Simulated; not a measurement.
Isomer energy: PBE against PBE0 for 8 period-3 main-group species (kcal/mol; each level at its own relaxed geometries; where no basis is named, def2-TZVP; DFT functionals carry a dispersion term only where D3 is named).

| species | quantity | PBE |
|---|---|---|
| C2H8F2Si2 (SMILES F[SiH2]CC[SiH2]F), singlet | FCC[SiH2][SiH2]F (C1) above F[SiH2]CC[SiH2]F (C2) | 45.2 |
| CH6OSi (SMILES CO[SiH3]), singlet | OC[SiH3] (C1) above CO[SiH3] (Cs) | 22.9 |
| C2H7FSi, singlet | CC[SiH2]F (C1) above C[SiH](C)F (Cs) | 14.9 |
| C3H3Al, singlet | [AlH2][C]1=C=C1 (Cs) above [CH]1=[C]2[CH2][Al]12 (Cs) | 64.1 |
| C3H6Si3, singlet | [C]1=C[Si@@H]2[SiH][C@@H]2[SiH2]1 (C1) above bonds 1 C–C, 3 C–H, 5 C–Si, 3 H–Si, 1 Si–Si (Cs) | 12.8 |
| C4H8Si, singlet | C[C@H]1CC1=[SiH2] (C1) above CC1=C[SiH2]C1 (Cs) | 36.2 |
| C6H6Si, singlet | C#C[C@@H]1C(=C)C1=[SiH2] (C1) above C1=CC2=C[Si@H]2C=C1 (C1) | 55.3 |
| H4O3Si3, singlet | O=[Si]1O[SiH2][SiH2]O1 (C2v) above bonds 1 H–O, 3 H–Si, 5 O–Si, 1 Si–Si (C1) | 9.6 |

Question: In which direction, and by how much, should these PBE values differ from PBE0?

Answer: Over these rows PBE lies above PBE0 in 1 and below it in 7. Mean signed difference -0.79 kcal/mol (median -1.04), mean absolute 1.84 kcal/mol. Range: -2.8 (C4H8Si, singlet) to +4.2 (C3H3Al, singlet); nearest: C2H7FSi, singlet.

```
species                                                                                                                            quantity   PBE  PBE0  PBE − PBE0
--------------------------------------------  ---------------------------------------------------------------------------------------------  ----  ----  ----------
C4H8Si, singlet                                                                             C[C@H]1CC1=[SiH2] (C1) above CC1=C[SiH2]C1 (Cs)  36.2  39.0        -2.8
C6H6Si, singlet                                                                C#C[C@@H]1C(=C)C1=[SiH2] (C1) above C1=CC2=C[Si@H]2C=C1 (C1)  55.3  58.0        -2.7
C2H8F2Si2 (SMILES F[SiH2]CC[SiH2]F), singlet                                              FCC[SiH2][SiH2]F (C1) above F[SiH2]CC[SiH2]F (C2)  45.2  47.4        -2.3
CH6OSi (SMILES CO[SiH3]), singlet                                                                         OC[SiH3] (C1) above CO[SiH3] (Cs)  22.9  24.3        -1.4
H4O3Si3, singlet                                               O=[Si]1O[SiH2][SiH2]O1 (C2v) above bonds 1 H–O, 3 H–Si, 5 O–Si, 1 Si–Si (C1)   9.6  10.3        -0.7
C3H6Si3, singlet                              [C]1=C[Si@@H]2[SiH][C@@H]2[SiH2]1 (C1) above bonds 1 C–C, 3 C–H, 5 C–Si, 3 H–Si, 1 Si–Si (Cs)  12.8  13.5        -0.6
C2H7FSi, singlet                                                                                       CC[SiH2]F (C1) above C[SiH](C)F (Cs)  14.9  15.0        -0.1
C3H3Al, singlet                                                                       [AlH2][C]1=C=C1 (Cs) above [CH]1=[C]2[CH2][Al]12 (Cs)  64.1  59.9        +4.2
```

Energies are electronic, between relaxed structures, without zero-point terms. PBE0 is itself an approximate functional, so these are differences between two approximations. How the rows were picked: each rests on the lowest structure that PBE0 found for a species, and only if it has the bonds drawn (isomer and cluster sets apart). 366 such values of this class stand on points that pass the checks (modes over 15 cm⁻¹, clear bonding, no singlet with degenerate open orbitals and, where defined, T1 under 0.022 for singlets or 0.03 for open shells and <S²> within 0.1 of the pure value); species with a large T1 in CCSD(T) are not taken. For 275 of them PBE reaches like points (same bonds, angles within 12°, torsions within 30°, angle sums at three-coordinate atoms within 8°) that pass too; the other 91 are left out, so the spread may be understated. These 8, one a species, are a random draw from those not tabulated elsewhere. Differences are taken before rounding.

C3H3Al, singlet, C3H6Si3, singlet: The multiplicity was held at 1; other spin states were not compared, and one may lie lower.
